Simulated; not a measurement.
Input (SVWN5/def2-TZVPD):

Input:
```yaml
crystal:
  periodic: [false, false, false]
  atoms:
    - {symbol: Bi, position_ang: [-0.00000000, 0.00000000, -0.00000000]}
    - {symbol: F, position_ang: [-1.76855758, -1.28239615, 0.00432289]}
    - {symbol: F, position_ang: [-0.22619998, 2.17255446, -0.03457102]}
    - {symbol: F, position_ang: [1.99475756, -0.89015832, 0.03024813]}
basis:
  gaussian:
    orbitals: def2-TZVPD
hamiltonian:
  xc: {name: SVWN5}
total_charge: -1
magnetization: {spin_polarized: true, initial_magnetization: 1}
output: {forces: true}
```

End of the output:

```
WARN dft: RAYON_NUM_THREADS=1 ignored (pool sized by the plan → 1); use --threads N
Functional definition: SVWN5
integrals: 0.08 GiB planned
964 factors; their error is unknown
mean field: 0.70 GiB planned
mean field evaluation 1: about -13940.0306 eV, gradient 9.7e0 eV
mean field evaluation 2: about -13939.6539 eV, gradient 1.4e1 eV
mean field evaluation 4: about -13940.4390 eV, gradient 9.2e-1 eV
mean field evaluation 8: about -13940.4317 eV, gradient 9.0e-2 eV
mean field evaluation 16: about -13940.4317 eV, gradient 3.0e-5 eV
mean field -13940.43174061 eV, -512.3014173034 hartree, gradient 3.0e-5 eV, S^2 0.750893; 0 other end points of the search recorded, 0 dependent functions left out
the calculation of the forces begins
reference -13940.43178494 eV, -512.3014189326 hartree; 26, 25 occupied and 150, 151 virtual orbitals, 964 factors
Total energy: -13940.43178494 eV, -512.3014189326 hartree
Atom 0 at    -0.000000     0.000000    -0.000000 Å, force     0.000907     0.000658    -0.000002 eV/Å
Atom 1 at    -1.768558    -1.282396     0.004323 Å, force     0.320663     0.232515    -0.000784 eV/Å
Atom 2 at    -0.226200     2.172554    -0.034571 Å, force     0.040186    -0.393726     0.006258 eV/Å
Atom 3 at     1.994758    -0.890158     0.030248 Å, force    -0.361756     0.160553    -0.005472 eV/Å
Dipole moment:     0.000001     0.000000    -0.000000 e Å
```
